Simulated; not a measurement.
# Telling isomers of AlClHNSi apart by their spectra

These gas-phase data were calculated for one isomer of AlClHNSi at B3LYP-D3(BJ)/6-311G** (harmonic, unscaled wavenumbers; equilibrium rotational constants with average atomic masses):

| Quantity | Value |
| --- | --- |
| rotational constants | 21.23, 1.498, 1.399 GHz |
| all wavenumbers above 1500 cm⁻¹ | 3512 |
| dipole moment | 1.72 D (PBE0/def2-TZVPD) |

Candidates:

(1) `[Si]=[N][AlH][Cl]`, a singlet
(2) `[Cl][Al]1[NH][Si]1`, a singlet

Question: Which candidate do the data belong to?

Answer: Candidate (2). The band at 3512 cm⁻¹ lies where the N–H stretch is expected; (1) has no mode between 3250 and 3800 cm⁻¹.

The same quantities for all candidates:

|  | rotational constants (GHz) | wavenumbers above 1500 cm⁻¹ | dipole (D) | E above the lowest, B3LYP-D3(BJ)/6-311G** (kcal/mol) |
| --- | --- | --- | --- | --- |
| (1) | 12.63, 1.348, 1.218 | 2007 | 2.78 | 0.0 |
| (2) | 21.23, 1.498, 1.399 | 3512 | 1.72 | 23.1 |

Each candidate is one conformer. Programs: an electronic-structure code.

Time and hardware: 6 timed runs behind this (inputs of 5 atoms) took 2.5 to 23 s of wall time each (median 7.4 s), on 2 threads of Intel Xeon 6975P-C (Granite Rapids). The hosts were shared, and the program was a development build.
